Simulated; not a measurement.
Results of a calculation; reference values are marked as such.
Species: Bk3+. Configuration: [Rn] 5f8. Code: a radial shooting solver on a logarithmic mesh with Libxc functionals. Model: Dirac Kohn-Sham, Slater X-alpha with alpha = 0.741, spin-unpolarised, spherical densities, finite nucleus; open shells are shared between the two j in proportion to 2j + 1; Fermi nuclear charge, rms radius 5.82 fm (estimated from 0.836 A^(1/3) + 0.57 fm).

Normalised radial functions P(r) = r R(r) (large component), r in bohr:

r,5d3/2
0.002235,0.0006
0.002602,0.0008
0.003005,0.0011
0.00347,0.0016
0.00404,0.0022
0.004666,0.0031
0.005388,0.0043
0.006273,0.0062
0.007245,0.0086
0.008367,0.0120
0.00974,0.0171
0.01125,0.0238
0.01299,0.0330
0.01512,0.0463
0.01747,0.0635
0.02017,0.0862
0.02348,0.1176
0.02712,0.1557
0.03132,0.2027
0.03646,0.2622
0.04211,0.3265
0.04863,0.3947
0.05661,0.4637
0.06538,0.5155
0.07551,0.5403
0.0879,0.5197
0.1015,0.4402
0.1172,0.2933
0.1365,0.0681
0.1576,-0.1903
0.182,-0.4519
0.2119,-0.6702
0.2448,-0.7601
0.2827,-0.6898
0.3291,-0.4281
0.38,-0.0343
0.4389,0.4287
0.5109,0.8874
0.5901,1.1988
0.6815,1.3330
0.7933,1.2777
0.9162,1.0837
1.058,0.8218
1.232,0.5450
1.423,0.3293
1.643,0.1769
1.913,0.0800
2.209,0.0326
2.551,0.0113
2.97,0.0030
3.43,0.0007
3.961,0.0001
4.611,0.0000
5.325,0.0000

5d3/2: eigenvalue -158.08 eV, 2 radial nodes at r = 0.142, 0.384 bohr, <r> = 0.770 bohr, 90 % of the charge inside 1.12 bohr.

The run behind this took 0.2 s of wall time on one thread (processor not recorded).
